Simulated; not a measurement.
Reactions of `[GeH3][GeH2][SiH2][GeH2][GeH3]`.

Gas-phase electronic energies from the program, PBE0-D4/def2-TZVP geometries. CCSD(T)/CBS is the MP2 limit (def2-TZVPP, def2-QZVPP) plus CCSD(T) − MP2 in def2-TZVPP, frozen cores. This one scheme is used for every species. Double bonds are as drawn, so ΔE can hold a change between cis and trans. Functionals use def2-TZVPP. For Ge outer-core shells are correlated without core-valence functions, which leaves a few kJ/mol of doubt a bond. Scalar relativity is left out up to krypton. Each species was taken in one conformer, which may not be the lowest.

| reaction | r2SCAN-D4 (kJ/mol) | ωB97X-V (kJ/mol) | B2PLYP (kJ/mol) | MP2/CBS(def2) (kJ/mol) |
| --- | --- | --- | --- | --- |
| `[GeH3][GeH2][SiH2][GeH2][GeH3]` + `[SiH3][GeH3]` → `[SiH3][GeH2][SiH2][GeH2][GeH3]` + `[GeH3][GeH3]` | 0 | 1 | 1 | 1 |
| `[GeH3][GeH2][SiH2][GeH2][GeH3]` + `[SiH3][GeH2][GeH2][GeH3]` → `[GeH3][GeH2][GeH2][GeH3]` + `[SiH3][GeH2][SiH2][GeH2][GeH3]` | 0 | 0 | 0 | 1 |
| `[GeH3][GeH2][SiH2][GeH2][GeH3]` + `BS[SiH3]` → `B[S][GeH3]` + `[SiH3][GeH2][SiH2][GeH2][GeH3]` | 21 | 22 | 23 | 28 |
| `[GeH3][GeH2][SiH2][GeH2][GeH3]` + `F/C=C/[SiH3]` → `F/C=[CH]/[GeH3]` + `[SiH3][GeH2][SiH2][GeH2][GeH3]` | 31 | 29 | 32 | 31 |
| `[GeH3][GeH2][SiH2][GeH2][GeH3]` + `NBS` → `NB[S][GeH3]` + `[GeH3][SiH2][GeH2][GeH3]` | -5 | -7 | -8 | -5 |
| `[GeH3][GeH2][SiH2][GeH2][GeH3]` + SiH₄ → `[SiH3][GeH2][SiH2][GeH2][GeH3]` + GeH₄ | 13 | 14 | 17 | 19 |
| `[GeH3][GeH2][SiH2][GeH2][GeH3]` + `[SiH3][GeH2][SiH2][GeH2][SiH3]` → 2 `[SiH3][GeH2][SiH2][GeH2][GeH3]` | 0 | 0 | 0 | 0 |
| `[GeH3][GeH2][SiH2][GeH2][GeH3]` + `[SiH3][GeH2][GeH2][SiH2][GeH3]` → `[GeH3][SiH2][GeH2][SiH2][GeH2][GeH3]` + `[SiH3][GeH2][GeH2][GeH3]` | 0 | 0 | 0 | 1 |
| `[GeH3][GeH2][SiH2][GeH2][GeH3]` + `F[Si]([SiH3])(Cl)Cl` → `F[Si](Cl)(Cl)[GeH3]` + `[SiH3][GeH2][SiH2][GeH2][GeH3]` | 0 | 1 | 2 | 1 |
| `[GeH3][GeH2][SiH2][GeH2][GeH3]` + `B1CBO1` → `[GeH3][CH]1BOB1` + `[GeH3][SiH2][GeH2][GeH3]` | 33 | 31 | 30 | 29 |

(1) Give the CCSD(T)/CBS values in the same order. (An estimate is asked.)

Largest T1 diagnostic: 0.014, for `BS[SiH3]`.

Answers

(1) The calculation gave: 1, 1, 24, 29, -3, 16, 0, 0, 1, 31 kJ/mol.

Wall times of runs on species here (5 to 20 atoms): PBE0-D4/def2-TZVPP single point (22 runs), 0.45 to 12 s each on 2 to 6 threads, plus one NVIDIA H100 GPU for 8 of the runs; wB97X-V/def2-TZVPP single point (22 runs), 1.9 to 20 s each on 2 to 6 threads, plus one NVIDIA H100 GPU for 8 of the runs; PBE0-D4/def2-TZVP relaxation (22 runs), 2 to 97 s each on 2 to 6 threads, plus one NVIDIA H100 GPU for 8 of the runs; PBE0-D4/def2-TZVP vibrational analysis (16 runs), 9 s to 5.2 min each on 2 to 4 threads, plus one NVIDIA H100 GPU for 3 of the runs. They ran on various Arm Neoverse and Intel Xeon processors (where recorded). Some hosts and some GPUs were shared, and the program was a development build.
